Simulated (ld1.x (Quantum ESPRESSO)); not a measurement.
**berkelium: one change to a TM potential, before and after**

| Item | Value |
| --- | --- |
| Element | Bk (Z = 97) |
| Generator | ld1.x (Quantum ESPRESSO) 7.5 |
| Type | norm-conserving Troullier–Martins (Kleinman–Bylander form) |
| Functional | PBE |
| Relativity | scalar-relativistic |
| Frozen core | [Xe] 4f14 5d10 5f8 |
| Valence charge | 11 |
| Reference configuration | 6s2 6p6 6d0 7s0 7p0 (charge +3) |
| Partial waves | 6s (bound): rc 1.40 bohr; 6p (bound): rc 2.75 bohr; 6d (bound, empty): rc 3.65 bohr |
| Local potential | all-electron potential smoothed inside 2.20 bohr (lloc = -2) |
| Core correction | none |

Change: local potential the d channel.

Cutoffs: the cutoffs (Ry, on a coarse ladder) from which the occupation-weighted sum of valence levels, in a spherical-Bessel basis at the reference potential, stays within 10 and 1 mRy of its value at 400 Ry; they do not see the model core or the augmentation charge, which bear on the density cutoff. Errors are all-electron minus pseudo energies relative to the spin-unpolarised reference configuration.

What does the change do?

The potential gets neither clearly harder nor softer (70 Ry and 120 Ry → 70 Ry and 120 Ry); of the 7 tests that both files solve, the error grows in 0 and shrinks in 6 by more than 15 % and 0.3 meV (median size 3852.5 → 2081.2 meV); the range in which the d phases agree widens (upper end -0.3 → 2.6); neither file shows a bound ghost at the reference potential, the only one tested.

| quantity | base | changed |
| --- | --- | --- |
| cutoff, loose | 70 Ry | 70 Ry |
| cutoff, tight | 120 Ry | 120 Ry |
| bound ghosts | none | none |
| error for 6s2 6p6 6d1 7s2 7p0, meV [ΔE -39.09 eV] | +3852 | +2081 |
| error for 6s2 6p6 6d1 7s1 7p0, meV [ΔE -31.84 eV] | +2589 | +1317 |
| error for 6s2 6p6 6d1 7s0 7p0, meV [ΔE -18.82 eV] | +24 | +25 |
| error for 6s2 6p6 6d0 7s2 7p1, meV [ΔE -37.83 eV] | +4718 | +2620 |
| error for 6s2 6p6 6d1.5 7s1.5 7p0, meV [ΔE -37.73 eV] | +2959 | +1570 |
| error for 6s2 6p5 6d1 7s2 7p0, meV [ΔE -7.85 eV] | +6984 | +3764 |
| error for 6s1 6p6 6d1 7s2 7p0, meV [ΔE 24.36 eV] | +8058 | +4333 |
| s: phases at 3.93 bohr within 0.05 rad from the reference energy up to (Ry; the scan ends near 5) | -2.5 | -2.4 |
| p: phases at 3.93 bohr within 0.05 rad from the reference energy up to (Ry; the scan ends near 5) | -1.6 | -1.6 |
| d: phases at 3.93 bohr within 0.05 rad from the reference energy up to (Ry; the scan ends near 5) | -0.3 | 2.6 |

Base: These tests converged, but a pseudo level misses the all-electron one widely, so the file describes the atom poorly there or has found another state: 6s2 6p6 6d1 7s2 7p0: 6p by 2.7 eV (a node warning on the way); 6s2 6p6 6d1 7s0 7p0: empty 7s by 3.4 eV; 6s2 6p6 6d0 7s2 7p1: 6p by 3.3 eV; 6s2 6p6 6d1.5 7s1.5 7p0: 6p by 2.1 eV; 6s2 6p5 6d1 7s2 7p0: 6p by 3.6 eV; 6s1 6p6 6d1 7s2 7p0: 6s by 5.0 eV.

Time and hardware: of two timed runs behind this, the shorter needed 2.5 s of wall time and the longer 2.6 s, on one thread (processor not recorded).
